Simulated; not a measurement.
Isomers of CH4S4. All species are isolated molecules in the gas phase. One relaxed conformer stands for each flexible species; it need not be the lowest. Strings in code marks are SMILES.

Quantity: electronic energy of isomers of CH4S4 relative to `CSSSS`, in kcal/mol.

A: `SCSSS`
B: `SC(S)(S)S`
C: `SSC(S)S`
D: `SSCSS`

Question: Put the candidates in order of electronic energy of isomers of CH4S4 relative to `CSSSS`, lowest first, for frozen-core MP2/cc-pVTZ // PBE0-D3(BJ)/def2-TZVP.

Answer: A (5.95 kcal/mol), D (6.48 kcal/mol), C (12.9 kcal/mol), B (19.4 kcal/mol)
